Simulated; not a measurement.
Consider the substitution at a C–C bond: `CC[SiH](O)O` + NH₃ → `NC[SiH](O)O` + CH₄.

Calculated with an electronic-structure code (gas phase, PBE0-D4/def2-TZVP geometries, no zero-point term in ΔE). CCSD(T)/CBS is the MP2 limit (def2-TZVPP, def2-QZVPP) plus CCSD(T) − MP2 in def2-TZVPP, frozen cores. This one scheme is used for every species. DFT in def2-TZVPP. One conformer a species, not always the lowest.

| level | ΔE (eV) |
| --- | --- |
| PBE | 0.32 |
| r2SCAN | 0.34 |
| PBE0 | 0.34 |
| HF/def2-QZVPP | 0.37 |

(1) What does CCSD(T)/CBS give? (Best estimate.)

Largest T1 diagnostic among the species: 0.011.

## Answers

(1) Computed: +0.39 eV. The listed levels differ from it by -0.07, -0.05, -0.05, -0.02 eV.

CCSD(T)/CBS has its own doubt, a few kJ/mol and more with outer-core shells, so smaller differences from it don't rank the levels.

Wall times of runs on species here: CCSD(T)/def2-TZVPP single point (4 runs), 0.55 s to 5 min each. They ran on 2 to 4 threads of AMD EPYC 7R13 or Arm Neoverse V1 (where recorded). Some shared hosts; development build.
